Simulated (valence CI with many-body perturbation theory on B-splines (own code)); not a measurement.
Which ion has this spectrum?

A relativistic CI+MBPT calculation for an atom or ion with 15 electrons gives these levels (eV):

```tsv
J	Parity	E	g
3/2	odd	0.0	1.33
3/2	even	279.0	0.78
5/2	even	458.9	1.19
3/2	odd	721.8	1.45
5/2	odd	735.4	1.18
1/2	odd	754.3	0.64
5/2	even	945.6	1.44
3/2	even	978.0	1.13
1/2	even	983.3	1.95
5/2	even	996.7	0.95
1/2	even	1001.3	0.26
3/2	even	1002.5	0.90
7/2	even	1011.3	1.00
5/2	even	1048.7	1.14
```

The energies are calculated, and their last digits are not significant.

Problem. Which is it?
A. At70+
B. Bi68+
C. Rn71+
D. Ra73+

Solution. C. Rn71+, ground level (3s^2 3p1/2^2 3p3/2) J=3/2.

Cost: the calculation behind this took 2.7 min of wall time on one thread of Arm Neoverse V2. The host was shared with other jobs, which can slow a run.
